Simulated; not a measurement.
Consider the redistribution: `NB(O)F` + `N[CH2][SnH3]` → `NCB(N)O` + `[F][SnH3]`.

Computed with an electronic-structure code on PBE0-D4/def2-TZVP structures; ΔE is electronic, products minus reactants. CCSD(T)/CBS is the MP2 limit (def2-TZVPP, def2-QZVPP) plus CCSD(T) − MP2 in def2-TZVPP, frozen cores. Elements past krypton have def2 core potentials. For Sn outer-core shells are correlated without core-valence functions, which leaves a few kJ/mol of doubt a bond. One conformer a species, not always the lowest.

```json
{"level": "SCS-MP2/def2-TZVPP", "ΔE (kJ/mol)": "44.3"}
{"level": "SCS-MP2/def2-QZVPP", "ΔE (kJ/mol)": "40.2"}
```

Question: What does CCSD(T)/CBS give? (Best estimate.)

Answer: The calculation gave: +40.0 kJ/mol. The listed levels differ from it by 4.3, 0.2 kJ/mol.

Largest T1 diagnostic among the species: 0.014.

From PBE to PBE0 (25 % exact exchange), in def2-TZVPP and without D4, ΔE moves by +6.5 kJ/mol.

CCSD(T)/CBS has its own doubt, a few kJ/mol and more with outer-core shells, so smaller differences from it don't rank the levels.

Wall-clock times of runs on species here (5 to 12 atoms): PBE0-D4/def2-TZVPP single point (4 runs), 0.85 to 2.7 s each; CCSD(T)/def2-TZVPP single point (4 runs), 7.5 s to 2.4 min each. They ran on 2 to 4 threads of Arm Neoverse V1 or Arm Neoverse V2 (where recorded). Some hosts were shared, and the program was a development build.
